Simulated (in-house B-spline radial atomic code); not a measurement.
Orbital energies and mean radii along the 13-electron series, configuration 1s2 2s2 2p6 3s2 3p1/2(1). The effective charge is n√(-2ε), a non-relativistic measure. Computed with a B-spline radial code for spherical atoms: Dirac-Hartree-Fock, jj configuration that fills j = l - 1/2 first, finite nuclei.

```tsv
ion	Z	energy of 2p1/2 (Eh)	mean radius of 2p1/2 (bohr)	energy of 3s1/2 (Eh)	mean radius of 3s1/2 (bohr)	energy of 2s1/2 (Eh)	mean radius of 2s1/2 (bohr)	effective charge of 2p1/2
Pt65+	78	-691.11	0.058267	-288.13	0.17159	-711.06	0.070641	74.356
Au66+	79	-713.31	0.057208	-297.34	0.16873	-733.68	0.069432	75.541
Hg67+	80	-735.99	0.056172	-306.75	0.16595	-756.78	0.068251	76.733
Tl68+	81	?	?	?	?	?	?	?
Pb69+	82	?	?	?	?	?	?	?
Bi70+	83	-806.99	0.053193	-336.1	0.15797	-829.08	0.064858	80.349
Po71+	84	-831.69	0.052241	-346.28	0.15544	-854.22	0.063774	81.569
At72+	85	-856.91	0.051307	-356.66	0.15295	-879.9	0.062711	82.797
```

Fill in the row of Tl68+.

energy of 2p1/2 (Eh): -759.15; mean radius of 2p1/2 (bohr): 0.055158; energy of 3s1/2 (Eh): -316.34; mean radius of 3s1/2 (bohr): 0.16323; energy of 2s1/2 (Eh): -780.37; mean radius of 2s1/2 (bohr): 0.067096; effective charge of 2p1/2: 77.931.

Fill in the row of Pb69+.

energy of 2p1/2 (Eh): -782.82; mean radius of 2p1/2 (bohr): 0.054165; energy of 3s1/2 (Eh): -326.12; mean radius of 3s1/2 (bohr): 0.16057; energy of 2s1/2 (Eh): -804.47; mean radius of 2s1/2 (bohr): 0.065965; effective charge of 2p1/2: 79.136.

How does the screening of 2p1/2 change?

Z less the effective charge goes from 3.64 at Z = 78 to 2.20 at Z = 85; as the effective charge is taken from the energy by the non-relativistic formula, relativistic binding enters this too.

Run times: 8 timed runs behind this needed 0.14 to 0.22 s of wall time each (median 0.21 s), on one thread (processor not recorded).
